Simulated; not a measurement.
The same substitution along the group V, Nb, Ta.

Program: an electronic-structure code. Geometries: PBE0-D4/def2-TZVP. ΔE: electronic, gas phase. CBS: MP2 limit from def2 TZ/QZ plus the TZ coupled-cluster correction, frozen cores. Functionals use def2-TZVPP. Elements past krypton have def2 core potentials. For Nb, Ta, V outer-core shells are correlated without core-valence functions, which leaves a few kJ/mol of doubt a bond. Scalar relativity is left out up to krypton. Each species was taken in one conformer, which may not be the lowest.

```tsv
reaction	MP2/CBS(def2) (kcal/mol)	B2PLYP (kcal/mol)	ωB97X-V (kcal/mol)	PBE0-D4 (kcal/mol)
`C[N]=[V]([F])([F])[F]` + `C=COCO` → `C=COCOC` + `[NH]=[V]([F])([F])[F]`	18.1	13.8	10.7	13.0
`C[N]=[Nb]([F])([F])[F]` + `C=COCO` → `C=COCOC` + `[NH]=[Nb]([F])([F])[F]`	10.8	8.3	6.2	8.4
`C[N]=[Ta]([F])([F])[F]` + `C=COCO` → `C=COCOC` + `[NH]=[Ta]([F])([F])[F]`	8.4	6.6	4.8	7.0
```

**Question.** Give the CCSD(T)/CBS values in the same order. (An estimate is asked.)

**Answer.** The calculation gave: 12.5, 7.9, 6.0 kcal/mol.

Largest T1 diagnostic: 0.029, for `[NH]=[V]([F])([F])[F]`, so its coupled-cluster energy is less sure.

Wall times of runs on species here: CCSD(T)/def2-TZVPP single point (8 runs), 4.1 s to 10 min each. They ran on 2 to 8 threads of various AMD EPYC, Arm Neoverse and Intel Xeon processors (where recorded), plus one NVIDIA H100 GPU for 2 of the runs. Some shared hosts and GPUs; development build.
